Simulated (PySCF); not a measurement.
Simulated C 1s region for AlH2(OEt), `[O](CC)[AlH2]`, binding energy against the vacuum level.

Every computed line was given a Gaussian of 1.0 eV full width at half maximum and an area set by the number of equivalent atoms; the highest printed point is 100. Method: PySCF 2.14.0, delta-SCF UKS SCAN, pcX-2 on the ionised atom, pcseg-1 elsewhere, spin-free X2C.

(binding energy (eV), intensity): (289.2, 0), (289.3, 1), (289.4, 1), (289.5, 3), (289.6, 5), (289.7, 9), (289.8, 15), (289.9, 23), (290.0, 33), (290.1, 45), (290.2, 59), (290.3, 74), (290.4, 86), (290.5, 95), (290.6, 100), (290.7, 99), (290.8, 93), (290.9, 84), (291.0, 71), (291.1, 59), (291.2, 49), (291.3, 42), (291.4, 40), (291.5, 42), (291.6, 49), (291.7, 60), (291.8, 72), (291.9, 84), (292.0, 94), (292.1, 99), (292.2, 100), (292.3, 95), (292.4, 86), (292.5, 73), (292.6, 59), (292.7, 45), (292.8, 33), (292.9, 22), (293.0, 14), (293.1, 9), (293.2, 5), (293.3, 3), (293.4, 1), (293.5, 1), (293.6, 0)

Q: Count the maxima, the lines and the sites behind this envelope.

A: The curve has 2 maxima (at 290.6 and 292.2 eV). Under it lie 2 lines from 2 inequivalent carbon sites.

Q: Decompose the envelope and assign each component. Bonds: Al1–O4, O4–C5, C5–C6. Hydrogens: H2, H3 on Al1; H7, H8 on C5; H9, H10, H11 on C6.

A: 
```tsv
position (eV)	relative area	line	atoms	environment
290.63	1	C 1s	C6	carbon bonded to C and 3 H
292.16	1	C 1s	C5	carbon bonded to C, O and 2 H
```

Q: Above which line width would these two lines show one maximum?

A: Two equal Gaussians merge once their distance is under 2σ = FWHM/1.177. With 1.53 eV between them that is a full width over 1.80 eV.

The listed C 1s values span 1.53 eV, from C6 (bonded to C and 3 H) to C5 (bonded to O, C and 2 H).

The curve has no shake-up lines and no vibrational structure. One conformer (not necessarily the lowest) at the PBE0-D3(BJ)/def2-SVP geometry, without solvent, vibrations or thermal averaging.

Time and hardware: the PySCF run behind this (11 atoms in its input) took 17 s of wall time on one thread of Arm Neoverse V2, with a peak memory of 0.46 GiB. The host was shared with other jobs.
